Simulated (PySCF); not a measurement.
33S chemical shifts

A single conformation, gas phase, non-relativistic Hamiltonian, fast rotation and ring inversion assumed for equivalent nuclei. PBE0/pcSseg-1 with gauge-including orbitals; structure optimised with GFN2-xTB; PySCF 2.14.

Shieldings were converted by a linear fit to measured shifts: 33S: δ = 158.28 − 0.937σ (rms 33.3 ppm, 20 shifts vs sulfate, solution or neat liquid). A few per cent of atoms miss by over 2 rms, more outside the fitted compound classes.

Question: Give the 33S shifts of `C/C=C\S[SiH2]O[SiH3]`, `C#Cc1pc(C)oc1SC`, `CSc1cccpc1C=O`, `CS/C=C/OCC#N`, `[SiH3]C[Si@H]1COCS1`.

Answer: 
```
            compound                                   environment  δ (ppm)
C/C=C\S[SiH2]O[SiH3]                        sulfur bonded to C, Si     -414
     C#Cc1pc(C)oc1SC                                sulfide sulfur     -281
       CSc1cccpc1C=O                                sulfide sulfur     -298
        CS/C=C/OCC#N                                sulfide sulfur     -338
 [SiH3]C[Si@H]1COCS1  sulfur bonded to C, Si, in a 5-membered ring     -421
```

Question: Match the shifts 7, -39, -321, -417, -564 ppm to `C=CC(C=C)/C=C/S[SiH3]`, `COCc1cscn1`, `C=C[Si@H](C)S[SiH2]O`, `C#C[SiH2]C/C(C)=C/SC`, `COC(=O)c1cscp1`.

Answer: 7: COC(=O)c1cscp1 (aromatic ring sulfur); -39: COCc1cscn1 (aromatic ring sulfur); -321: C#C[SiH2]C/C(C)=C/SC (sulfide sulfur); -417: C=CC(C=C)/C=C/S[SiH3] (sulfur bonded to C, Si); -564: C=C[Si@H](C)S[SiH2]O (sulfur bonded to 2 Si).

Timing: 10 timed runs behind this (PBE0/pcSseg-1 NMR shielding; inputs of 14 to 21 atoms) took 24 s to 2 min of wall time each (median 52 s), on one thread of various Arm Neoverse and Intel Xeon processors (where recorded). Some hosts were shared with other jobs, which can slow a run.
